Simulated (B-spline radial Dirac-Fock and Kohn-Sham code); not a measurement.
# Electron momentum distribution of Fm³⁺: Compton profiles

System: Fm³⁺ in the configuration [Rn] 5f10 6d1 (an excited configuration).

The run's input, task.json:

```json
{"items": [{
  "Z": 100,
  "q": 3,
  "cfg": [[1, 0, 2], [2, 0, 2], [2, 1, 6], [3, 0, 2], [3, 1, 6], [3, 2, 10], [4, 0, 2], [4, 1, 6], [4, 2, 10], [4, 3, 14], [5, 0, 2], [5, 1, 6], [5, 2, 10], [5, 3, 10], [6, 0, 2], [6, 1, 6], [6, 2, 1]],
  "A": 257,
  "rrms": 5.8852,
  "do": ["scatter"],
  "s": [0.0, 0.05, 0.1, 0.15, 0.2, 0.25, 0.3, 0.35, 0.4, 0.45, 0.5, 0.6, 0.7, 0.8, 0.9, 1.0, 1.1, 1.2, 1.4, 1.6, 1.8, 2.0, 2.5, 3.0, 3.5, 4.0, 5.0, 6.0],
  "pz": [0, 0.1, 0.2, 0.3, 0.4, 0.5, 0.6, 0.8, 1.0, 1.2, 1.4, 1.6, 1.8, 2.0, 2.5, 3.0, 4.0, 5.0, 7.0, 10.0, 15.0, 20.0, 30.0, 40.0, 60.0, 100.0],
  "hv_scatter": [2000, 5000, 8047.8, 10000, 17479.3, 50000, 100000, 500000]
}]}
```

Command: `python xray_run.py task.json out`

Calculated with an atomic code on a B-spline grid, using the impulse approximation on relativistic Hartree-Fock (Dirac-Fock) wave functions, averaged over the configuration. pz is in atomic units of momentum; subshell profiles are per electron, for a selection of subshells; open shells are spread over both j values by their weights.

```
 pz   J total   J 2p3/2   J 4p3/2   J 5p1/2   J 6d5/2
  0     9.613    0.0138    0.0703     0.130     0.393
0.2     9.566    0.0138    0.0703     0.130     0.393
0.3     9.502    0.0138    0.0703     0.130     0.393
0.4     9.406    0.0138    0.0703     0.130     0.390
0.5     9.273    0.0138    0.0703     0.130     0.384
0.6     9.099    0.0138    0.0703     0.129     0.372
0.8     8.638    0.0138    0.0703     0.129     0.326
  1     8.074    0.0138    0.0702     0.128     0.257
1.2     7.491    0.0138    0.0701     0.126     0.183
1.4     6.957    0.0138    0.0700     0.124     0.119
1.6     6.504    0.0138    0.0698     0.120    0.0729
1.8     6.131    0.0138    0.0695     0.116    0.0425
  2     5.819    0.0138    0.0691     0.110    0.0244
2.5     5.163    0.0138    0.0675    0.0928   0.00816
  3     4.536    0.0138    0.0650    0.0727   0.00640
  4     3.374    0.0138    0.0570    0.0366   0.00539
  5     2.587    0.0138    0.0460    0.0169   0.00278
  7     1.847    0.0138    0.0235    0.0104  0.000560
 10     1.213    0.0136   0.00713   0.00628  0.000423
 15    0.6151    0.0129   0.00520   0.00114  8.42e-05
 20    0.3553    0.0116   0.00270  0.000983  3.63e-05
 30    0.1460   0.00791  0.000414  0.000181  2.31e-05
 40   0.07156   0.00462  0.000361  6.31e-05  7.46e-06
 60   0.02395   0.00131  0.000145  4.62e-05    < 1e-6
100  0.005965  0.000121  1.30e-05  8.80e-06    < 1e-6
```

J(0) = 9.613. The 6p3/2 subshell gives the largest part, 15 %.

Mean momentum ⟨p⟩ by subshell (a.u.): 1s1/2 132, 2s1/2 46.8, 2p1/2 60.3, 2p3/2 45.6, 3s1/2 22.8, 3p1/2 27.1, 3p3/2 22.7, 3d3/2 27.3, 3d5/2 26.0, 4s1/2 12.3, 4p1/2 13.8, 4p3/2 12.1, 4d3/2 13.6, 4d5/2 13.1, 4f5/2 14.5, 4f7/2 14.3, 5s1/2 6.34, 5p1/2 6.85, 5p3/2 6.00, 5d3/2 6.18, 5d5/2 5.93, 5f5/2 5.06, 5f7/2 4.93, 6s1/2 2.73, 6p1/2 2.80, 6p3/2 2.31, 6d3/2 1.86, 6d5/2 1.77.
